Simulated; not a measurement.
Problem. Valence configurations of the rutherfordium ion Rf+ (all share [Rn]). Calculated with a radial shooting solver on a logarithmic mesh with Libxc functionals: Dirac Kohn-Sham, PBE, spin-unpolarised, spherical densities, point nucleus; open shells fill j = l - 1/2 first. Order these by energy: 5f14 7s2 7p1; 5f14 6d2 7s1; 5f13 6d1 7s2 7p1; 5f14 6d1 7s2; 5f13 6d2 7s2; 5f13.5 6d1 7s2 7p0.5; 5f14 6d1 7s1 7p1; 5f14 6d1.5 7s1 7p0.5; 5f12 6d3 7s2; 5f13.5 6d2 7s1.5.

Solution. From the lowest, in eV above it: 5f14 6d1 7s2 0.000; 5f14 7s2 7p1 2.651; 5f14 6d2 7s1 2.660; 5f14 6d1.5 7s1 7p0.5 3.614; 5f14 6d1 7s1 7p1 4.772; 5f13.5 6d2 7s1.5 8.576; 5f13.5 6d1 7s2 7p0.5 8.912; 5f13 6d2 7s2 15.839; 5f13 6d1 7s2 7p1 19.498; 5f12 6d3 7s2 35.479. NIST lists [Rn] 5f14 6d1 7s2 as the ground configuration; this level of theory agrees among the configurations tried. The energies are those of spherical spin-averaged densities, not of single terms.

Time and hardware: 10 timed runs behind this needed 0.25 to 0.28 s of wall time each (median 0.27 s), on one thread (processor not recorded).
